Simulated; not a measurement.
The program was given this input:
Input:
```yaml
crystal:
  periodic: [false, false, false]
  atoms:
    - {symbol: C, position_ang: [0.10210539, 0.67520826, 0.00485216]}
    - {symbol: C, position_ang: [1.34731481, 1.04507097, 0.01187153]}
    - {symbol: Cl, position_ang: [-0.73486159, -0.75123729, -0.00767688]}
    - {symbol: H, position_ang: [2.19266263, 0.35806744, 0.01041576]}
    - {symbol: H, position_ang: [1.60346329, 2.09129104, 0.01974902]}
basis:
  gaussian:
    orbitals: pc-1.json
hamiltonian:
  xc: hf
magnetization: {spin_polarized: true, initial_magnetization: 1}
```
The basis file holds pc-1 in the JSON format of the Basis Set Exchange.

**Question.** Give the total energy at the level the program with HF/pc-1.

**Answer.** -536.2732 Eh

**Question.** What is the computed <S^2> (HF/pc-1)?

**Answer.** 0.926

**Question.** Give the number of basis functions at the level HF/pc-1.

**Answer.** 56
